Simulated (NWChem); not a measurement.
System: GaH4OCl; SMILES of its parts O.[GaH2][Cl]

Here is an NWChem input.

```
start job
memory heap 200 mb stack 900 mb global 1100 mb
geometry units angstroms noautoz
  Ga     0.598960    -0.476943     0.049544
  H      1.084407    -1.012366    -1.341160
  H      1.269375    -0.638082     1.448098
  Cl    -0.696834     1.320940    -0.114828
  O     -1.209908    -1.607446     0.249906
  H     -1.823663    -0.850506     0.225173
  H     -1.414260    -2.137619    -0.531998
end
basis spherical
  * library def2-svpd
end
dft
  xc r2scan
  iterations 150
  grid coarse
end
task dft gradient
```

Parts of the log:

```
             Northwest Computational Chemistry Package (NWChem) 7.3.0
             --------------------------------------------------------

 C1  symmetry detected

                             Geometry "geometry" -> ""
                             -------------------------

 Output coordinates in angstroms (scale by  1.889725989 to convert to a.u.)

  No.       Tag          Charge          X              Y              Z
 ---- ---------------- ---------- -------------- -------------- --------------
    1 Ga                  31.0000     0.53186471    -0.50538801     0.00507908
    2 H                    1.0000     0.89060447    -1.03791920    -1.42464485
    3 H                    1.0000     1.05558078    -0.99294794     1.39049676
    4 Cl                  17.0000    -0.13612440     1.61410734     0.00140201
    5 O                    8.0000    -1.54493123    -1.02842964     0.06450537
    6 H                    1.0000    -1.89297324    -0.11881690     0.10617682
    7 H                    1.0000    -1.86745341    -1.39567521    -0.76935742

 Effective nuclear repulsion energy (a.u.)     269.2284509085

                                 NWChem DFT Module
                                 -----------------

 Summary of "ao basis" -> "ao basis" (spherical)
 ------------------------------------------------------------------------------
       Tag                 Description            Shells   Functions and Types
 ---------------- ------------------------------  ------  ---------------------
 Ga                        def2-svpd                14       38   6s4p4d
 H                         def2-svpd                 4        8   2s2p
 Cl                        def2-svpd                11       27   5s4p2d
 O                         def2-svpd                 9       23   4s3p2d

            General Information
            -------------------
          SCF calculation type: DFT
          Wavefunction type:  closed shell.
          No. of atoms     :     7
          No. of electrons :    60
           Alpha electrons :    30
            Beta electrons :    30
          Charge           :     0
          Spin multiplicity:     1
          Use of symmetry is: off; symmetry adaption is: off
          Maximum number of iterations: 150
          AO basis - number of functions:   120
                     number of shells:    50
          Convergence on energy requested:  1.00D-06
          Convergence on density requested:  1.00D-05
          Convergence on gradient requested:  5.00D-04

              XC Information
              --------------
                      r^2SCAN Method XC Functional
               r^2SCAN metaGGA Exchange Functional  1.000
                     r^2SCAN Correlation Potential  1.000

             Grid Information
             ----------------
          Grid used for XC integration:  coarse
          Radial quadrature: Mura-Knowles
          Angular quadrature: Lebedev.
          Tag              B.-S. Rad. Rad. Pts. Rad. Cut. Ang. Pts.
          ---              ---------- --------- --------- ---------
          Ga                  1.30       95          11.0       302
          H                   0.35       35          12.0       302
          Cl                  1.00       70          11.0       302
          O                   0.60       35          11.0       302
          Grid pruning is: on
          Number of quadrature shells:   340
          Spatial weights used:  Erf1

      Superposition of Atomic Density Guess
      -------------------------------------

 Sum of atomic energies:       -2458.99700261

      Non-variational initial energy
      ------------------------------

 Total energy =   -2459.627896
 1-e energy   =   -3960.830211
 2-e energy   =    1231.973864
 HOMO         =      -0.347507
 LUMO         =       0.019699

   convergence    iter        energy       DeltaE   RMS-Dens  Diis-err
 ---------------- ----- ----------------- --------- --------- ---------
 d= 0,ls=0.0,diis     1  -2462.1832530381 -2.73D+03  1.13D-02  4.60D-01
 d= 0,ls=0.0,diis     2  -2462.1848823392 -1.63D-03  5.59D-03  4.32D-01
 d= 0,ls=0.0,diis     3  -2462.2320983671 -4.72D-02  1.08D-03  4.60D-02
 d= 0,ls=0.0,diis     4  -2462.2362666425 -4.17D-03  4.50D-04  5.76D-03
 d= 0,ls=0.0,diis     5  -2462.2367274573 -4.61D-04  1.46D-04  2.97D-04
  Resetting Diis
 d= 0,ls=0.0,diis     6  -2462.2367619545 -3.45D-05  2.99D-05  1.50D-05
 d= 0,ls=0.0,diis     7  -2462.2367631645 -1.21D-06  1.90D-05  1.76D-06
 d= 0,ls=0.0,diis     8  -2462.2367629480  2.16D-07  1.14D-05  4.57D-06
 d= 0,ls=0.0,diis     9  -2462.2367633148 -3.67D-07  1.03D-06  1.23D-08

         Total DFT energy =    -2462.236763314823
      One electron energy =    -3961.990507264216
           Coulomb energy =     1343.827567768009
    Exchange-Corr. energy =     -113.302274727158
 Nuclear repulsion energy =      269.228450908542

 Numeric. integr. density =       59.999818793303

                       DFT Final Molecular Orbital Analysis
                       ------------------------------------

 Vector   28  Occ=2.000000D+00  E=-3.021532D-01
              MO Center=  3.6D-01,  2.1D-01,  1.6D-01, r^2= 3.6D+00
   Bfn.  Coefficient  Atom+Function         Bfn.  Coefficient  Atom+Function
  ----- ------------  ---------------      ----- ------------  ---------------
    68      0.369961  4 Cl pz                65      0.283823  4 Cl pz
    47      0.258797  3 H  s                 15      0.245620  1 Ga pz
    39     -0.191907  2 H  s                 62      0.166230  4 Cl pz
    48      0.149633  3 H  s                 12     -0.143541  1 Ga pz
    40     -0.136974  2 H  s                 67      0.099993  4 Cl py

 Vector   29  Occ=2.000000D+00  E=-2.832567D-01
              MO Center= -1.9D-01,  1.4D+00, -4.2D-03, r^2= 1.8D+00
   Bfn.  Coefficient  Atom+Function         Bfn.  Coefficient  Atom+Function
  ----- ------------  ---------------      ----- ------------  ---------------
    66      0.568681  4 Cl px                63      0.427570  4 Cl px
    60      0.249966  4 Cl px                67      0.184085  4 Cl py
    64      0.135623  4 Cl py                87      0.113500  5 O  py
    85      0.103986  5 O  s                 69      0.093725  4 Cl px
    86      0.092665  5 O  px                61      0.079679  4 Cl py

 Vector   30  Occ=2.000000D+00  E=-2.592959D-01
              MO Center=  2.9D-01,  5.0D-01, -4.8D-03, r^2= 3.8D+00
   Bfn.  Coefficient  Atom+Function         Bfn.  Coefficient  Atom+Function
  ----- ------------  ---------------      ----- ------------  ---------------
    68      0.485892  4 Cl pz                65      0.365209  4 Cl pz
    47     -0.230461  3 H  s                 39      0.229271  2 H  s
    62      0.211989  4 Cl pz                15     -0.184693  1 Ga pz
    40      0.140853  2 H  s                 48     -0.130535  3 H  s
    18     -0.110318  1 Ga pz                12      0.105148  1 Ga pz

 Vector   31  Occ=0.000000D+00  E=-3.442054D-02
              MO Center= -6.7D-01, -8.8D-01, -3.8D-01, r^2= 6.0D+00
   Bfn.  Coefficient  Atom+Function         Bfn.  Coefficient  Atom+Function
  ----- ------------  ---------------      ----- ------------  ---------------
    16      0.476514  1 Ga px                 6     -0.400105  1 Ga s
    92      0.394361  5 O  px                85     -0.337476  5 O  s
    13      0.297558  1 Ga px                83      0.263057  5 O  s
    84      0.220016  5 O  s                114      0.209044  7 H  s
    94      0.202212  5 O  pz                66     -0.175066  4 Cl px

 Vector   32  Occ=0.000000D+00  E=-3.910574D-03
              MO Center= -6.4D-02, -1.7D-02, -1.3D-01, r^2= 7.0D+00
   Bfn.  Coefficient  Atom+Function         Bfn.  Coefficient  Atom+Function
  ----- ------------  ---------------      ----- ------------  ---------------
     5      0.583023  1 Ga s                 92     -0.420651  5 O  px
     4      0.405641  1 Ga s                 58     -0.278678  4 Cl s
    17      0.275879  1 Ga py                14      0.265600  1 Ga py
    70      0.251496  4 Cl py                67      0.246954  4 Cl py
    57     -0.231158  4 Cl s                 34      0.223075  1 Ga d -2

 Vector   33  Occ=0.000000D+00  E= 1.578429D-02
              MO Center=  6.4D-01, -6.1D-01, -1.4D-01, r^2= 7.8D+00
   Bfn.  Coefficient  Atom+Function         Bfn.  Coefficient  Atom+Function
  ----- ------------  ---------------      ----- ------------  ---------------
     6     -1.910100  1 Ga s                  5      1.758418  1 Ga s
     4      0.768911  1 Ga s                 48     -0.468151  3 H  s
    40     -0.436215  2 H  s                 59      0.438333  4 Cl s
     3     -0.332112  1 Ga s                 17     -0.308249  1 Ga py
    86     -0.209537  5 O  px                67      0.201354  4 Cl py

     Multipole analysis of the density
     ---------------------------------

     L   x y z        total         alpha         beta         nuclear
     -   - - -        -----         -----         ----         -------
     0   0 0 0     -0.000000    -30.000000    -30.000000     60.000000

     1   1 0 0     -0.951380     -0.475690     -0.475690      0.000000
     1   0 1 0     -0.977279     -0.488639     -0.488639      0.000000
     1   0 0 1     -0.444230     -0.222115     -0.222115      0.000000

     2   2 0 0    -22.935273    -77.812560    -77.812560    132.689847
     2   1 1 0      1.905096     -1.728640     -1.728640      5.362377
     2   1 0 1      1.910568     -0.326698     -0.326698      2.563965
     2   0 2 0    -29.886338   -130.458778   -130.458778    231.031219
     2   0 1 1      1.614536     -0.241403     -0.241403      2.097342
     2   0 0 2    -29.005471    -22.716896    -22.716896     16.428321

            General Information
            -------------------
          SCF calculation type: DFT
          Wavefunction type:  closed shell.
          No. of atoms     :     7
          No. of electrons :    60
           Alpha electrons :    30
            Beta electrons :    30
          Charge           :     0
          Spin multiplicity:     1
          Use of symmetry is: off; symmetry adaption is: off
          Maximum number of iterations: 150
          AO basis - number of functions:   120
                     number of shells:    50
          Convergence on energy requested:  1.00D-06
          Convergence on density requested:  1.00D-05
          Convergence on gradient requested:  5.00D-04

              XC Information
              --------------
                      r^2SCAN Method XC Functional
               r^2SCAN metaGGA Exchange Functional  1.000
                     r^2SCAN Correlation Potential  1.000

             Grid Information
             ----------------
          Grid used for XC integration:  coarse
          Radial quadrature: Mura-Knowles
          Angular quadrature: Lebedev.
          Tag              B.-S. Rad. Rad. Pts. Rad. Cut. Ang. Pts.
          ---              ---------- --------- --------- ---------
          Ga                  1.30       95          11.0       302
          H                   0.35       35          12.0       302
          Cl                  1.00       70          11.0       302
          O                   0.60       35          11.0       302
          Grid pruning is: on
          Number of quadrature shells:   340
          Spatial weights used:  Erf1

          Convergence Information
          -----------------------
          Convergence aids based upon iterative change in
          total energy or number of iterations.
          Levelshifting, if invoked, occurs when the
          HOMO/LUMO gap drops below (HL_TOL):  1.00D-02
          DIIS, if invoked, will attempt to extrapolate
          using up to (NFOCK): 10 stored Fock matrices.

                    Damping( 0%)  Levelshifting(0.5)       DIIS
                  --------------- ------------------- ---------------
          dE  on:    start            ASAP                start
          dE off:    2 iters        150 iters           150 iters

                            NWChem DFT Gradient Module
                            --------------------------

  charge          =   0.00
  wavefunction    = closed shell

                         DFT ENERGY GRADIENTS

    atom               coordinates                        gradient
                 x          y          z           x          y          z
   1 Ga      1.005079  -0.955045   0.009598   -0.003926   0.004795   0.000162
   2 H       1.682998  -1.961383  -2.692188    0.000639  -0.001038  -0.002199
   3 H       1.994758  -1.876400   2.627658    0.001221  -0.001180   0.002252
   4 Cl     -0.257238   3.050221   0.002649    0.000379  -0.003106  -0.000074
   5 O      -2.919497  -1.943450   0.121897    0.000456   0.000104  -0.000286
   6 H      -3.577201  -0.224531   0.200645    0.001060  -0.000516  -0.000648
   7 H      -3.528975  -2.637444  -1.453875    0.000172   0.000942   0.000793
```

Level: r2SCAN/def2-SVPD. Structure relaxed at the PBE0/def2-SVP level.
